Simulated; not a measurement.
C2H4N2OSi, SMILES C1C=N[SiH](O)N=1.

The structure is a stationary point at B3LYP-D3(BJ)/def2-SVP. The structure was generated by enumeration, and PubChem lists no compound with its InChIKey, so it may never have been made. The values are those of a single conformer.

Two levels are set side by side: PBE/def2-SVPD and CAM-B3LYP/def2-SVPD. Energy differences of separate SCF runs at the same geometry; the states with an electron removed or added have multiplicity 2 and 2. Differences are taken from unrounded values.

```tsv
quantity	PBE
vertical ionisation energy (eV)	9.45
vertical electron affinity (eV)	0.72
vertical singlet–triplet gap (eV)	2.57
```

Problem. These are the PBE values. What does CAM-B3LYP give? (The exact figures need the calculation; the answer reports its results.)

Solution. 
```tsv
quantity	CAM-B3LYP	PBE minus CAM-B3LYP
vertical ionisation energy (eV)	10.11	-0.67
vertical electron affinity (eV)	0.62	0.09
vertical singlet–triplet gap (eV)	3.06	-0.49
```
